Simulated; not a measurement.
A basis-limit estimate, worked out

An elementary step of CH$_{9}$NOSi, closed shell (CH₇NOSi ([CH3][O][SiH2][NH2]) + H₂ → CH₆OSi ([CH3][O][SiH3]) + NH₃; bonds formed: Si1–H8, N2–H7; bonds broken: Si1–N2, H7–H8). “Start” is the structure reached by relaxing down from the saddle towards the reactants; PBE0-D4/def2-TZVP structures. The saddle:

Si1  (-0.351, -0.661, 0.572)
N2  (1.457, -1.170, 0.566)
O3  (-1.017, 0.018, -0.766)
C4  (-1.034, 1.363, -1.176)
H5  (-0.718, -0.329, 1.972)
H6  (-0.942, -2.024, 0.371)
H7  (1.457, 0.027, 0.749)
H8  (0.710, 0.883, 0.716)
H9  (1.762, -1.875, 1.231)
H10  (1.817, -1.389, -0.356)
H11  (-0.147, 1.902, -0.829)
H12  (-1.072, 1.388, -2.267)
H13  (-1.922, 1.868, -0.785)
(Å)

Program: an electronic-structure code. Basis: def2-TZVPP and def2-QZVPP. Cores are frozen in the correlated methods.

Energies in eV:

| quantity | saddle | start |
| --- | --- | --- |
| Hartree–Fock, triple zeta (X = 3) | -12554.57389 | -12557.39133 |
| Hartree–Fock, quadruple zeta (X = 4) | -12555.07102 | -12557.90454 |
| MP2 correlation, X = 3 | -22.00291 | -21.42110 |
| MP2 correlation, X = 4 | -23.56294 | -22.98084 |
| CCSD(T) correlation, X = 3 | -24.02094 | -23.43286 |

(1) Work out the barrier at the basis limit: extrapolate Hartree–Fock as E(X) = E∞ + A exp(−7.88 √X) and the MP2 correlation as E(X) = E∞ + B X^−2.97 (the exponents that Neese and Valeev fitted for def2-TZVPP and QZVPP), then add CCSD(T) − MP2 in triple zeta.

The T1 diagnostic stays at or below 0.012.

Results:

(1) Each step is linear, so take the differences first (saddle − start): Hartree–Fock 2.81744 (X = 3) and 2.83352 (X = 4); MP2 correlation -0.58181 and -0.58210; CCSD(T) correlation -0.58808.
Two points give E∞ = E(4) + w [E(4) − E(3)], with w = 1/(exp(7.88 (2 − √3)) − 1) = 0.1377 for Hartree–Fock and w = 1/((4/3)^2.97 − 1) = 0.7407 for the correlation.
Hartree–Fock: 2.83352 + 0.1377 × 0.01608 = 2.8357 eV.
MP2 correlation: -0.58210 + 0.7407 × (-0.00029) = -0.5823 eV.
CCSD(T) − MP2: -0.58808 − (-0.58181) = -0.0063 eV.
Sum: 2.8357 + (-0.5823) + (-0.0063) = 2.2471 eV, or 51.82 kcal/mol. Plain CCSD(T) in triple zeta gives 2.2294 eV, so the larger basis shifts the result by 0.0177 eV.

Labels in which every atom is bracketed show which atoms are joined, not bond orders.

For scale, one of the runs: CCSD(T)/def2-TZVPP, 261 basis functions, launched by `dft run in.yaml --threads 4 --pin off --events-out ev --progress --plain --max-ram 9574MiB`. Hardware: 4 CPU threads of an Arm Neoverse V1, shared host. Wall time 2.2 min; peak host memory 6.2 GiB.
